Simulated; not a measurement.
Reactions of `BN[SiH2]NC`.

Program: an electronic-structure code. Geometries: PBE0-D4/def2-TZVP. ΔE: electronic, gas phase. CBS: MP2 limit from def2 TZ/QZ plus the TZ coupled-cluster correction, frozen cores. This one scheme is used for every species, atoms too. DFT in def2-TZVPP. Open shells (•) are unrestricted, without spin–orbit coupling. Spin–orbit coupling would lower the free atoms: a little for B, C, Si. Each species was taken in one conformer, which may not be the lowest. Close contacts that the SMILES don't draw, and that count in the energies: O···B 1.66 Å in `BC(=O)N=C`.

| reaction | r2SCAN-D4 (kJ/mol) | MP2/CBS(def2) (kJ/mol) | B2PLYP (kJ/mol) | PBE-D4 (kJ/mol) | CCSD(T)/CBS(def2) (kJ/mol) |
| --- | --- | --- | --- | --- | --- |
| `BN[SiH2]NC` + H₂ → `CN[SiH3]` + `BN` | 39 | 48 | 33 | 34 | 41 |
| `BN[SiH2]NC` + `BNCC=C` → `BN(B)CC=C` + `CN[SiH2]N` | 45 | 39 | 47 | 50 | 42 |
| `BN[SiH2]NC` + H₂O → `BN[SiH2]O` + CH₃NH₂ | -43 | -37 | -46 | -37 | -39 |
| `BN[SiH2]NC` + `BNCC` → `BN(B)CC` + `CN[SiH2]N` | 46 | 38 | 45 | 50 | 41 |
| `BN[SiH2]NC` + CH₄ → `BN[SiH2]C` + CH₃NH₂ | 67 | 71 | 69 | 63 | 68 |
| `BN[SiH2]NC` + `C=CCCCl` → `CN[SiH2]CCl` + `BNCC=C` | 88 | 96 | 90 | 79 | 92 |
| `BN[SiH2]NC` + `C=N` → `C=N[SiH2]NC` + `BN` | 5 | 7 | 5 | 3 | 10 |
| `BN[SiH2]NC` + `C=NC=O` → `BC(=O)N=C` + `CN[SiH2]N` | 122 | 142 | 142 | 115 | 144 |
| `BN[SiH2]NC` → B• + C• + 9 H• + 2 N• + Si• | 5034 | 5080 | 5007 | 5104 | 5039 |
| `BN[SiH2]NC` + `O[SiH](O)[SiH3]` → `BO[SiH](O)[SiH3]` + `CN[SiH2]N` | 5 | 5 | 4 | 10 | 4 |

Largest T1 diagnostic: 0.018, for `BC(=O)N=C`.

Wall-clock times of runs on species here (2 to 15 atoms): PBE-D4/def2-TZVPP single point (22 runs), 0.1 to 4.6 s each on 2 to 4 threads; PBE0-D4/def2-TZVP vibrational analysis (18 runs), 0.15 s to 3.9 min each on 2 to 4 threads, plus one NVIDIA H100 GPU for one of the runs. They ran on various AMD EPYC and Arm Neoverse processors (where recorded). Some hosts and some GPUs were shared with other jobs. The program was a development build.
